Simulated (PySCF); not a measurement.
# A series of derivatives of [SiH3]n1cccc1

Parent skeleton `[SiH3:1][n:2]1[cH:3][cH:4][cH:5][cH:6]1`; one hydrogen on atom 1 is replaced by X. Hydrogens on one atom are averaged.

PySCF 2.14 calculation with shieldings: GIAO PBE0/pcSseg-1 and structure optimised with GFN2-xTB; averaged over atoms made equivalent by symmetry, fast rotation or ring inversion, gas phase, single conformer, non-relativistic Hamiltonian.

Shifts are taken against calculated references (same method and geometry level): TMS for 29Si (σref 349.16) and 13C (σref 186.93) and 1H (σref 31.72); 15N (σref 267.73) vs NH3.

Parent (X = H): Si1 -50.7, N2 162.5, C3/C6 128.2, C4/C5 118.2, H(Si1) 5.10, H(C3)/H(C6) 6.71, H(C4)/H(C5) 6.62 ppm. Effects are Δδ = δ(X) − δ(H), positive for deshielding.

(1) Give Δδ (ppm) for X = vinyl, N=CH2, OCOCH3, SCH3, CHF2, CONH2, CH2OCH3, propynyl, CF3.

(2) Which position responds most, and to which substituents?

Results:

(1) 
```tsv
X	SMILES	Si1	N2	C3/C6	C4/C5	H(Si1)	H(C3)/H(C6)	H(C4)/H(C5)
vinyl	C=C[SiH2]n1cccc1	+12.7	+10.6	-0.5	-0.3	+0.30	+0.04	+0.01
N=CH2	C=N[SiH2]n1cccc1	+13.0	+14.7	-1.1	-0.7	+0.58	+0.29	+0.00
OCOCH3	CC(=O)O[SiH2]n1cccc1	+20.4	+5.2	-4.0	-0.2	+0.58	+0.10	+0.04
SCH3	CS[SiH2]n1cccc1	+31.4	+7.6	-1.9	+0.5	+0.51	+0.19	+0.05
CHF2	FC(F)[SiH2]n1cccc1	+11.4	-0.9	-1.2	+0.8	+0.10	+0.07	+0.09
CONH2	NC(=O)[SiH2]n1cccc1	-3.5	+8.6	-0.4	+0.8	+0.03	+0.08	+0.11
CH2OCH3	COC[SiH2]n1cccc1	+13.8	+2.2	-2.1	-0.5	+0.41	-0.22	-0.03
propynyl	CC#C[SiH2]n1cccc1	-7.2	+11.1	-0.9	-0.7	+0.20	+0.04	-0.04
CF3	FC(F)(F)[SiH2]n1cccc1	+7.8	-5.1	-0.8	+1.3	+0.15	+0.16	+0.11
```

(2) Si1: from -7.2 ppm with propynyl to +31.4 ppm with SCH3.

Experimental scales use liquid or dissolved standards, which lie at an offset from isolated NH3 (liquid NH3: subtract about 20 ppm). Unscaled 15N shifts of sp2 nitrogen come out 20 to 40 ppm too high even then.

Timing: 10 timed runs behind this (PBE0/pcSseg-1 NMR shielding; inputs of 13 to 20 atoms) needed 11 to 78 s of wall time each (median 49 s), on one thread of various Arm Neoverse processors (where recorded). Some hosts were shared, so the times are rough.
